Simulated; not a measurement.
```xyz
13

N     0.427   -0.101   -1.595
C    -0.158    0.055   -0.295
N    -1.382   -0.678   -0.235
Si    1.067   -0.574    1.018
S    -0.375    1.924    0.014
H     1.286    0.426   -1.681
H    -0.205    0.207   -2.328
H    -1.804   -0.624    0.682
H    -2.059   -0.317   -0.901
H     2.357    0.133    0.827
H     1.268   -2.041    0.896
H     0.507   -0.261    2.361
H    -0.928    1.850    1.237
```

Total charge 0; spin multiplicity 1.

Problem. List the B3LYP/def2-TZVPP orbital energies in eV. (An estimate is asked.)

Solution. The calculation gave: Occupied: -2417.60, -1798.91, -389.72, -389.70, -279.26, -215.60, -160.17, -160.08, -159.94, -143.48, -98.79, -98.78, -98.78, -25.89, -23.67, -19.94, -17.16, -15.28, -13.81, -13.66, -12.43, -12.11, -10.36, -9.67, -9.50, -9.39, -7.74, -6.71, -6.55. Lowest empty: -0.46, 0.75, 0.80, 0.97, 1.25, 1.56, 1.92, 2.02.

B3LYP here is the variant with VWN-RPA as its local correlation; programs differ in this.
